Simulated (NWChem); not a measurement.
```json
[
 {"": "A", "SMILES": "C[Si](C)(C)C", "formula": "C4H12Si", "geometry optimised at": "PBE0/def2-SVP"},
 {"": "B", "SMILES": "CCCCCCl", "formula": "C5H11Cl", "geometry optimised at": "PBE0/def2-SVP"},
 {"": "C", "SMILES": "BrBC=C", "formula": "C2H4BBr", "geometry optimised at": "PBE0/def2-SVP"},
 {"": "D", "SMILES": "[F][Sb]([F])[SiH3]", "formula": "SiSbH3F2", "geometry optimised at": "PBE0/def2-SVP"}
]
```

Rank by dipole moment, lowest first, as NWChem gives it at B3LYP/def2-SVPD; def2 core potentials past Kr. Flexible species stand in one conformer each, which need not be the lowest.

A (0.00 D), C (1.78 D), B (2.08 D), D (3.47 D)
